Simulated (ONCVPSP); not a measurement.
# Building the ONCV potential for Ni (Z = 28) (LDA (Perdew-Zunger), scalar-relativistic).

ONCVPSP 4.0.1 input, shortened (lines: element, Z, core and valence counts, functional; n l f; lmax; l rc ep ncon nbas qcut; lloc lpopt rc5 dvloc0; l nproj debl; icmod fcfact rcfact), LDA (Perdew-Zunger), scalar-relativistic:

```
  Ni 28.00    4    2        3      upf
    1    0    2.00
    2    0    2.00
    2    1    6.00
    3    0    2.00
    3    1    6.00
    3    2    8.00
    2
    0    1.00    0.11    4    7    8.20
    1    0.85    0.00    3    6    9.90
    2    0.85    0.00    5    9   17.00
    4    5    0.55    4.00
    0    2    3.20
    1    2    3.80
    2    2    1.00
    3    4.25    1.65
```

(1) Does this generation succeed?

Results:

(1) No. ONCVPSP 4.0.1 stopped with "ERROR pspot: first pseudo wave function has node, program will stop": the optimised pseudo-wave of the first projector has a node, so the radial equation cannot be inverted for a potential. It happened in the s channel.

Time and hardware: the ONCVPSP run behind this lasted 0.28 s of wall time on one thread (processor not recorded).
